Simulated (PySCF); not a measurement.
Species: C₃ClF₃O.
Structure used (GFN2-xTB), in Å, numbered top down from 1:
```xyz
8
C3ClF3O angstrom
O      2.392   -0.340    1.194
C      1.486   -0.062    0.541
C      0.484    0.277   -0.225
Cl     0.778    1.348   -1.578
C     -0.929   -0.185   -0.039
F     -1.388   -0.865   -1.095
F     -1.777    0.830    0.156
F     -1.037   -0.994    1.023
```

The closed-shell SCF was solved with PySCF and density fitting under several settings on one GFN2-xTB geometry (grid level 2 and gas phase unless stated).

```tsv
settings	basis functions	SCF cycles	E (Eh)	HOMO (eV)	LUMO (eV)	dipole (D)
PBE0/pcSseg-1	143	14	-948.5283	-7.87	-2.98	1.12
CAM-B3LYP/def2-SVPD	179	14	-948.6181	-9.28	-1.84	1.17
KT3/pcSseg-1	143	16	-958.5902	-6.58	-3.94	1.02
PW91/MINI, IEF-PCM tetrahydrofuran, start guess sap	44	13	-943.3702	-7.75	-5.63	0.50
PBE0/def2-TZVP, start guess huckel, energy threshold 1e-06 Eh	254	13	-948.8121	-7.78	-2.85	1.09
PBE0/def2-SVPD	179	13	-948.1105	-7.92	-3.05	1.12
LDA/MINI, grid level 3, damping 0.2 at the start, DIIS from the seventh cycle	44	26	-938.6399	-7.87	-5.90	0.42
```

Q: Estimate the row for these settings: wB97X-D/STO-3G, IEF-PCM dimethylsulfoxide, grid level 4, energy threshold 1e-07 Eh.

A: 
```
                                                                          settings  basis functions  SCF cycles     E (Eh)  HOMO (eV)  LUMO (eV)  dipole (D)
wB97X-D/STO-3G, IEF-PCM dimethylsulfoxide, grid level 4, energy threshold 1e-07 Eh               44           9  -937.2926      -6.85       2.08        1.69
```

Q: Over all rows, what range does the HOMO–LUMO gap span?

A: From 1.97 eV (LDA/MINI, grid level 3, damping 0.2 at the start, DIIS from the seventh cycle) to 8.93 eV (wB97X-D/STO-3G, IEF-PCM dimethylsulfoxide, grid level 4, energy threshold 1e-07 Eh). The functional of the narrowest has no exact exchange, that of the widest range-separated exact exchange.

Q: And the dipole moment?

A: From 0.42 D (LDA/MINI, grid level 3, damping 0.2 at the start, DIIS from the seventh cycle) to 1.69 D (wB97X-D/STO-3G, IEF-PCM dimethylsulfoxide, grid level 4, energy threshold 1e-07 Eh); the largest is 4.02 times the smallest, and the median is 1.10 D.

Q: Compare two rows with the functional PBE0: PBE0/def2-TZVP, start guess huckel, energy threshold 1e-06 Eh and PBE0/pcSseg-1. Which energy is lower, and by how much?

A: PBE0/def2-TZVP, start guess huckel, energy threshold 1e-06 Eh (254 functions) lies 0.2838 Eh or 178 kcal/mol below PBE0/pcSseg-1 (143 functions).

wB97X-D ran without the empirical dispersion term, which would shift the total energy alone. Cycle counts include a coarse-grid stage where the run had one. KT3 was designed for NMR shieldings or shifts; total energies of different functionals aren't comparable. Geometry: GFN2-xTB; no vibrations or thermal averaging.

Run times: 8 timed runs behind this (inputs of 8 atoms) took 4.7 to 69 s of wall time each (median 15 s), on one thread of Arm Neoverse V1 (where recorded). Among them: PW91/MINI indirect spin-spin coupling, 4.7 s; wB97X-D/STO-3G NMR shielding, 6.9 s; PBE0/pcSseg-1 NMR shielding, 14 s; KT3/pcSseg-1 NMR shielding, 16 s; TDDFT PBE0/def2-SVPD, 37 s; PBE0/def2-TZVP indirect spin-spin coupling, 69 s. This isn't a like-for-like benchmark. Some hosts were shared with other jobs.
